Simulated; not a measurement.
Species: neutral mercury. Configuration: [Kr] 4d10 4f14 5s2 5p5.75 5d10 6s2 6p0.25 (fractional occupations, a model configuration).

Calculated with a radial shooting solver on a logarithmic mesh with Libxc functionals: non-relativistic Kohn-Sham, RPBE, spin-polarised, spherical densities, point nucleus; open shells are filled with parallel spins first (spin-orbit coupling, left out, can overturn this in heavy ions); relativity is left out, which matters for an element this heavy.

Energy parts (eV):
| part | energy |
|---|---|
| total | -501032.17 |
| kinetic | 500911.95 |
| electron-nucleus | -1192987.75 |
| Hartree | 200545.11 |
| exchange-correlation | -9501.48 |

Orbitals (lengths in bohr, moments of r in powers of bohr; r(90%) holds 90 % of the orbital's charge):
| orbital | occ. | eigenvalue (eV) | r(90%) |
|---|---|---|---|
| 1s up | 1 | -75024.31 | 0.0336 |
| 1s down | 1 | -75024.28 | 0.0336 |
| 2s up | 1 | -12561.19 | 0.122 |
| 2s down | 1 | -12561.18 | 0.122 |
| 2p up | 3 | -12082.39 | 0.109 |
| 2p down | 3 | -12082.36 | 0.109 |
| 3s up | 1 | -2958.725 | 0.293 |
| 3s down | 1 | -2958.705 | 0.293 |
| 3p up | 3 | -2732.474 | 0.285 |
| 3p down | 3 | -2732.449 | 0.285 |
| 3d up | 5 | -2310.676 | 0.258 |
| 3d down | 5 | -2310.651 | 0.258 |
| 4s up | 1 | -635.2334 | 0.630 |
| 4s down | 1 | -635.1950 | 0.630 |
| 4p up | 3 | -537.0572 | 0.643 |
| 4p down | 3 | -537.0153 | 0.643 |
| 4d up | 5 | -356.4078 | 0.671 |
| 4d down | 5 | -356.3607 | 0.671 |
| 4f up | 7 | -113.4570 | 0.750 |
| 4f down | 7 | -113.3961 | 0.750 |
| 5s up | 1 | -94.8815 | 1.43 |
| 5s down | 1 | -94.6361 | 1.43 |
| 5p up | 3 | -63.1982 | 1.57 |
| 5p down | 2.75 | -62.9651 | 1.57 |
| 5d up | 5 | -13.6424 | 2.22 |
| 5d down | 5 | -13.4641 | 2.22 |
| 6s up | 1 | -5.8406 | 4.58 |
| 6s down | 1 | -5.6965 | 4.60 |
| 6p up | 0.25 | -1.6971 | 7.33 |
| 6p down | 0 | -1.5492 | 7.07 |

The highest occupied level is 6p up at -1.697 eV. Spin moment in Bohr magnetons: 0.5. Virial ratio -V/T = 2.00024.

Timing: the run behind this needed 0.34 s of wall time on one thread (processor not recorded).
